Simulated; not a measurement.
Es88+, configuration [Ne] 3s1 (the NIST ground configuration). Method: Dirac Kohn-Sham, BLYP, spin-unpolarised, spherical densities, finite nucleus; Fermi nuclear charge, rms radius 5.85 fm (estimated from 0.836 A^(1/3) + 0.57 fm); computed with a radial shooting solver on a logarithmic mesh with Libxc functionals.

Normalised radial functions P(r) = r R(r) (large component), r in bohr:

```
   r/bohr * 1s1/2 (the largest magnitude, 7.28, reaches the edge; | marks zero)
 0.001624 |                                 *
 0.001802 |                                   *
 0.002015 |                                     *
 0.002236 |                                       *
 0.002481 |                                         *
 0.002753 |                                           *
 0.003079 |                                             *
 0.003417 |                                               *
 0.003791 |                                                *
 0.004207 |                                                  *
 0.004668 |                                                   *
 0.005221 |                                                    *
 0.005793 |                                                     *
 0.006428 |                                                      *
 0.007132 |                                                      *
 0.007914 |                                                      *
 0.008852 |                                                     *
 0.009822 |                                                    *
   0.0109 |                                                  *
  0.01209 |                                                *
  0.01342 |                                             *
  0.01501 |                                          *
  0.01665 |                                      *
  0.01848 |                                  *
   0.0205 |                              *
  0.02275 |                          *
  0.02545 |                     *
  0.02824 |                 *
  0.03133 |             *
  0.03477 |          *
  0.03858 |       *
  0.04315 |     *
  0.04788 |   *
  0.05312 | *
  0.05895 | *
  0.06541 |*
  0.07316 *
  0.08118 *
  0.09007 *
  0.09995 *
   0.1118 *
    0.124 *
   0.1376 *
   0.1527 *
   0.1695 *
   0.1895 *
   0.2103 *
   0.2334 *
    0.259 *
   0.2873 *
   0.3214 *
   0.3566 *
   0.3957 *
```

1s1/2: eigenvalue -148201 eV, 0 radial nodes, <r> = 0.0122 bohr, 90 % of the charge inside 0.0228 bohr.

Time and hardware: the calculation behind this took 0.04 s (wall time) on one thread (processor not recorded).
